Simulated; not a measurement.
Consider the redistribution: `N[Si](F)([SiH3])S` + `[CH3][Al]([NH2])[OH]` → `C[Si](F)([SiH3])S` + `[NH2][Al]([NH2])[OH]`.

Program: an electronic-structure code. Geometries: PBE0-D4/def2-TZVP. ΔE: electronic, gas phase. CBS: MP2 limit from def2 TZ/QZ plus the TZ coupled-cluster correction, frozen cores. This one scheme is used for every species. DFT in def2-TZVPP. One conformer a species, not always the lowest.

```tsv
species	PBE0 energy (Eh)
`N[Si](F)([SiH3])S`	-1135.07352
`[CH3][Al]([NH2])[OH]`	-414.00473
`C[Si](F)([SiH3])S`	-1119.00967
`[NH2][Al]([NH2])[OH]`	-430.07551
```

Problem. Work out ΔE.

Solution. ΔE = (-1119.00967) + (-430.07551) − (-1135.07352) − (-414.00473) = -0.00693 Eh = -4.3 kcal/mol. CCSD(T)/CBS gives -5.0 kcal/mol.

Largest T1 diagnostic among the species: 0.012.

Wall times of runs on species here: PBE0-D4/def2-TZVP vibrational analysis (2 runs), 2.2 to 2.7 min each. They ran on 2 threads (processor not recorded). Development build of the program.
